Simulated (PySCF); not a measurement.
Mapped SMILES: `[CH:1]#[C:2][C@@H:3]([SiH3:4])[C@H:5]([CH3:6])[SiH3:7]` (H(Xn): hydrogen on atom n).

No solvent, equivalent nuclei averaged, non-relativistic Hamiltonian, a single conformation. Geometry from GFN2-xTB; shieldings: GIAO PBE0/pcSseg-1; PySCF 2.14.

References, each an isolated molecule treated in the same way: ¹³C vs TMS.

Do the ¹³C shifts follow the atomic charges (in e)? Tabulate both.

Results:


| atoms | hybridisation | δ (ppm) | σ para (ppm) | Hirshfeld | IAO | Mulliken | ESP-fitted |
| --- | --- | --- | --- | --- | --- | --- | --- |
| C2 | sp | 91.8 | -167 | -0.04 | -0.03 | +0.29 | -0.08 |
| C1 | sp | 78.6 | -151 | -0.12 | -0.26 | -0.40 | -0.41 |
| C5 | sp3 | 23.9 | -86 | -0.10 | -0.35 | -0.53 | +0.04 |
| C6 | sp3 | 20.1 | -81 | -0.12 | -0.41 | -0.23 | -0.48 |
| C3 | sp3 | 18.9 | -82 | -0.09 | -0.38 | -0.49 | -0.08 |

Correlation coefficients of δ with charge over these carbons: Hirshfeld +0.50, IAO +0.90, Mulliken +0.67, ESP-fitted -0.07; with the paramagnetic shielding -1.00. With so few points, grouped by hybridisation, these coefficients are fragile. Charge is one influence among several: hybridisation and low-lying excitations act through the paramagnetic term.

Shifts are as computed. Against solution values, carbons near 30 ppm lie about +3 ppm off and those near 130 ppm about +5 ppm. Of 1309 compounds with measured shifts, 239 miss one by over three times the rms of a fit or turn the order of signals round; such compounds aren't used in these exercises.

The PBE0/pcSseg-1 NMR shielding run behind this (19 atoms in its input) took 61 s of wall time on one thread of Arm Neoverse N1, with a peak memory of 0.79 GiB. The host was shared with other jobs.
